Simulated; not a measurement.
Reactions of C$_{3}$H$_{7}$NSi, SMILES `C=C[SiH2]C=N`.

Computed with an electronic-structure code on PBE0-D4/def2-TZVP structures; ΔE is electronic, products minus reactants. CCSD(T)/CBS is the MP2 limit (def2-TZVPP, def2-QZVPP) plus CCSD(T) − MP2 in def2-TZVPP, frozen cores. This one scheme is used for every species. Functionals use def2-TZVPP. B3LYP here is the variant with VWN-RPA as its local correlation; programs differ in this. For Se outer-core shells are correlated without core-valence functions, which leaves a few kJ/mol of doubt a bond. Scalar relativity is left out up to krypton. One conformer a species, not always the lowest.

| reaction | B3LYP-D4 (kcal/mol) | PBE0-D4 (kcal/mol) | B2PLYP (kcal/mol) | PBE-D4 (kcal/mol) |
| --- | --- | --- | --- | --- |
| `C=C[SiH2]C=N` + `[OH][AlH2]` → `N=C[O][AlH2]` + `C=C[SiH3]` | 0.4 | 0.3 | 0.7 | 0.2 |
| `C=C[SiH2]C=N` + `OC[SeH]` → `C=C[Se]CO` + `N=C[SiH3]` | 7.4 | 7.4 | 7.3 | 6.3 |
| `C=C[SiH2]C=N` + `N[SiH2][SeH]` → `N=C[SiH2][SeH]` + `C=C[SiH2]N` | 0.8 | 0.8 | 0.8 | 1.0 |
| `C=C[SiH2]C=N` + `O[SiH](F)F` → `C=C[SiH2]O[SiH](F)F` + `C=N` | -30.4 | -27.8 | -29.9 | -26.0 |

(1) Give the CCSD(T)/CBS values in the same order. (Best estimate.)

Largest T1 diagnostic: 0.015, for `N=C[O][AlH2]`.

Answers

(1) Computed: 3.1, 7.6, 0.9, -29.7 kcal/mol.

Wall-clock times of runs on species here (5 to 13 atoms): PBE-D4/def2-TZVPP single point (13 runs), 0.7 to 8.5 s each on 2 to 4 threads, plus one NVIDIA H100 GPU for one of the runs; PBE0-D4/def2-TZVP vibrational analysis (10 runs), 11 s to 8.1 min each on 2 to 4 threads. They ran on various AMD EPYC and Arm Neoverse processors (where recorded). Some hosts and some GPUs were shared, and the program was a development build.
